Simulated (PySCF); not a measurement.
Cl2GaH3O2, neutral, multiplicity 1. Atoms are numbered in the order given.

```xyz
8

Ga    -0.1198     0.1410    -0.1004
Cl     1.5973     0.0456    -1.4044
Cl     0.2152     0.2237     2.0456
O     -1.6781     0.8058    -0.7290
H     -1.6079     1.5158    -1.3784
O     -1.1064    -1.6952    -0.1159
H     -1.9629    -1.3587    -0.4463
H     -1.2514    -1.9921     0.7981
```
Charge 0, spin multiplicity 1.

Coordinates come from a B3LYP-D3(BJ)/def2-SVP optimisation. The structure was generated by enumeration; whether it is a known compound was not checked. One conformer was computed; it need not be the lowest.

All values below come from PBE/def2-TZVP (PySCF).

ESP charges are fitted to the potential on shells at 1.4 to 2.0 van der Waals radii. Atomic charges (e):

```
atom  meta-Löwdin  ESP fit
----  -----------  -------
Ga1          0.76     0.56
Cl2         -0.29    -0.24
Cl3         -0.31    -0.26
O4          -0.72    -0.73
H5           0.34     0.42
O6          -0.53    -0.57
H7           0.38     0.42
H8           0.37     0.40
```
